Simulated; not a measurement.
Reaction (redistribution): `F[SiH](F)[O][GeH3]` + `CS[Si](F)(Cl)Cl` → `F[SiH](Cl)[O][GeH3]` + `CS[Si](F)(F)Cl`

Gas-phase electronic energies from the program, PBE0-D4/def2-TZVP geometries. CCSD(T)/CBS is the MP2 limit (def2-TZVPP, def2-QZVPP) plus CCSD(T) − MP2 in def2-TZVPP, frozen cores. Functionals use def2-TZVPP. B3LYP here is the variant with VWN-RPA as its local correlation; programs differ in this. HSE06 is defined as in plane-wave codes. For Ge outer-core shells are correlated without core-valence functions, which leaves a few kJ/mol of doubt a bond. Scalar relativity is left out up to krypton. Each species was taken in one conformer, which may not be the lowest.

`F[SiH](F)[O][GeH3]`:

```xyz
9

F     1.050   -0.282   -2.106
Si   -0.406   -0.144   -1.492
F    -0.818    1.374   -1.707
O    -0.406   -0.517    0.061
Ge    0.342    0.046    1.585
H    -1.327   -1.005   -2.239
H     0.721   -1.229    2.345
H     1.570    0.896    1.232
H    -0.727    0.861    2.321
```

`CS[Si](F)(Cl)Cl`:

Z-matrix (Å, degrees):
```
C
S 1 1.820
H 1 1.089 2 111.0
H 1 1.089 2 105.9 3 118.4
H 1 1.089 2 110.8 3 -123.3
Si 2 2.088 1 99.3 3 61.9
Cl 6 2.022 2 108.1 1 178.9
F 6 1.585 2 111.7 1 -61.8
Cl 6 2.033 2 112.9 1 56.4
```

`F[SiH](Cl)[O][GeH3]`:

```xyz
9

F    -2.140   -1.252    0.276
Si   -1.265   -0.075    0.883
Cl   -1.911    1.645   -0.017
O     0.289   -0.317    0.590
Ge    1.421   -0.044   -0.771
H    -1.520   -0.008    2.327
H     2.576   -1.015   -0.512
H     0.682   -0.354   -2.078
H     1.868    1.421   -0.697
```

`CS[Si](F)(F)Cl`:

Cartesian coordinates in Å:
```
C 0.666 0.480 1.327
S 1.190 -0.566 -0.071
Si -0.554 -0.459 -1.207
F -1.814 -0.992 -0.412
F -0.925 1.031 -1.586
Cl -0.324 -1.540 -2.894
H -0.192 0.046 1.838
H 1.512 0.508 2.011
H 0.442 1.492 0.994
```

Task: Is it downhill or uphill in electronic energy at CCSD(T)/CBS, and by how much? (Best estimate.)

Result: the program gave: Uphill: ΔE = +0.8 kcal/mol.

Task: What do these levels give: BLYP-D4, B97M-V, r2SCAN0-D4, HSE06-D4, ωB97M-V, B2PLYP, PBE-QIDH, B3LYP, CAM-B3LYP, LC-ωPBE, HF/def2-TZVPP, MP2/def2-QZVPP? (Estimate.)

Result: Computed: BLYP-D4 0.9, B97M-V 0.3, r2SCAN0-D4 0.5, HSE06-D4 0.8, ωB97M-V 0.5, B2PLYP 0.7, PBE-QIDH 0.8, B3LYP 0.4, CAM-B3LYP 0.4, LC-ωPBE 0.4, HF/def2-TZVPP 0.1, MP2/def2-QZVPP 1.3 kcal/mol.

Largest T1 diagnostic among the species: 0.012.

Leaving LDA and LC-ωPBE aside and taking each functional with its dispersion term where it has one, the values spread over 0.6 kcal/mol, from B97M-V to BLYP-D4.

Wall times of runs on species here (9 atoms): BLYP-D4/def2-TZVPP single point (4 runs), 2 to 3.3 s each; PBE0-D4/def2-TZVPP single point (4 runs), 3.5 to 5.5 s each; B97M-V/def2-TZVPP single point (4 runs), 9 to 15 s each; wB97M-V/def2-TZVPP single point (4 runs), 13 to 20 s each; PBE0-D4/def2-TZVP relaxation (4 runs), 32 to 95 s each; CCSD(T)/def2-TZVPP single point (4 runs), 3.6 to 6.3 min each. They ran on 4 threads of various Arm Neoverse processors. The hosts were shared, so the times are rough. The program was a development build.
